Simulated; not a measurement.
Species: Bh+. Configuration: [Rn] 5f14 6d3 7s2 7p1 (not the ground configuration). Method: scalar-relativistic Kohn-Sham, r2SCAN, spin-unpolarised, spherical densities, finite nucleus; meta-GGA in the generalised Kohn-Sham scheme; Fermi nuclear charge, rms radius 5.97 fm (estimated from 0.836 A^(1/3) + 0.57 fm); computed with a radial shooting solver on a logarithmic mesh with Libxc functionals.

Radial electron density D(r) = 4 pi r^2 rho(r):

```
   r/bohr * D(r) (the largest magnitude, 220, reaches the edge; | marks zero)
0.0007584 |         *
 0.001044 |            *
  0.00145 |                  *
 0.001997 |                        *
  0.00275 |                              *
 0.003787 |                                    *
 0.005215 |                                        *
 0.007181 |                                        *
 0.009969 |                                    *
  0.01373 |                                  *
  0.01891 |                                       *
  0.02604 |                                                  *
  0.03585 |                                                      *
  0.04938 |                                              *
    0.068 |                                            *
  0.09439 |                                                      *
     0.13 |                                           *
    0.179 |                                    *
   0.2465 |                                        *
   0.3395 |                      *
   0.4675 |               *
    0.649 |              *
   0.8938 |       *
    1.231 |   *
    1.695 | *
    2.334 |*
    3.215 *
    4.463 *
    6.146 *
    8.463 *
```

D(r) has 5 maxima, at r = 0.00602, 0.0336, 0.0967, 0.229, 0.531 bohr, and minima at 0.0133, 0.0594, 0.165, 0.446 bohr, inside which lie 1.78, 10.57, 30.20, 62.91 electrons.

Timing: the run behind this took 0.21 s (wall time) on one thread (processor not recorded).
